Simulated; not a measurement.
Values are calculated unless marked as measured or tabulated.
Problem. Pu48+, 46 electrons, occupied as [Kr] 4d10. Level of theory: Dirac Kohn-Sham, LDA (Slater exchange, Perdew-Wang correlation), spin-unpolarised, spherical densities, finite nucleus; Fermi nuclear charge, rms radius 5.8948 fm (a radial shooting solver on a logarithmic mesh with Libxc functionals). Some entries of the table are withheld. Estimate them.

orbital  occ.  eigenvalue (hartree)  <r^2> (bohr^2)  <r> (bohr)
1s1/2       2             -4558.775       0.0002469     0.01324
2s1/2       2             -926.2322        0.003622     0.05473
2p1/2       2             -897.9224        0.002479         (1)
2p3/2       4             -741.5217        0.003641         (2)
3s1/2       2             -296.5828         0.02313      0.1417
3p1/2       2             -283.6461             (3)      0.1328
3p3/2       4             -246.8309             (4)      0.1510
3d3/2       4             -226.3207         0.01979      0.1301
3d5/2       6             -218.9198         0.02131      0.1354
4s1/2       2             -129.4146         0.09574      0.2912
4p1/2       2             -123.5856         0.09353      0.2867
4p3/2       4             -112.0495          0.1129      0.3155
4d3/2       4             -102.9324          0.1058      0.3036
4d5/2       6             -100.6410          0.1111      0.3115
4f5/2       0             -89.73600         0.09062      0.2827
4f7/2       0             -89.03303         0.09268      0.2862
5s1/2       0             -71.56800          0.2924      0.5114
5p1/2       0             -68.78976          0.2955      0.5129
5p3/2       0             -64.04472          0.3407      0.5510

Solution. 
(1) 2p1/2 <r> (bohr): 0.04415
(2) 2p3/2 <r> (bohr): 0.05465
(3) 3p1/2 <r^2> (bohr^2): 0.02069
(4) 3p3/2 <r^2> (bohr^2): 0.02650

The run behind this took 0.06 s of wall time on one thread (processor not recorded).
